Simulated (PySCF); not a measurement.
One molecule, one basis, several functionals.

Species: Br2Cl2Si.
InChI=1S/Br2Cl2Si/c1-5(2,3)4

PySCF, pcSseg-2 basis, density fitting, gas phase, PBE0-D3(BJ)/def2-SVP geometry. One functional is left out:

```csv
functional,exact exchange (%),HOMO energy (eV),LUMO energy (eV)
B97-D,0,-7.60,-2.29
BLYP,0,-7.42,-2.25
BP86,0,-7.72,-2.46
LDA,0,-7.78,-2.62
OPBE,0,-7.67,-2.19
PBE,0,-7.61,-2.35
B3LYP,20,-8.63,-1.68
mPW1PW91,25,-8.94,-1.44
```

Q: Predict the row of PBE0 (25 % exact exchange) by straight lines through the other rows, and check it.

A: 
```tsv
property	line	computed	computed − line	mPW1PW91 (25 %), for comparison
HOMO energy (eV)	-8.92	-8.92	0.00	-8.94
LUMO energy (eV)	-1.47	-1.42	+0.05	-1.44
```

Q: Which of these properties follows the share of exact exchange most closely, and which least?

A: Most closely the HOMO energy, least the LUMO energy; the correlations over the tabulated rows are HOMO energy -0.981, LUMO energy 0.942. The HOMO energy moves by -0.514 eV for every 10 %. Functionals with the same share still differ in their other parts: at 0 % BLYP and LDA differ by 0.36 eV in it.

Run times: 9 timed runs behind this (inputs of 5 atoms) took 36 to 40 s of wall time each (median 38 s), on one thread of Arm Neoverse V1. For example: LDA/pcSseg-2 NMR shielding, 36 s; OPBE/pcSseg-2 NMR shielding, 40 s. This isn't a like-for-like benchmark. The hosts were shared, so the times are rough.
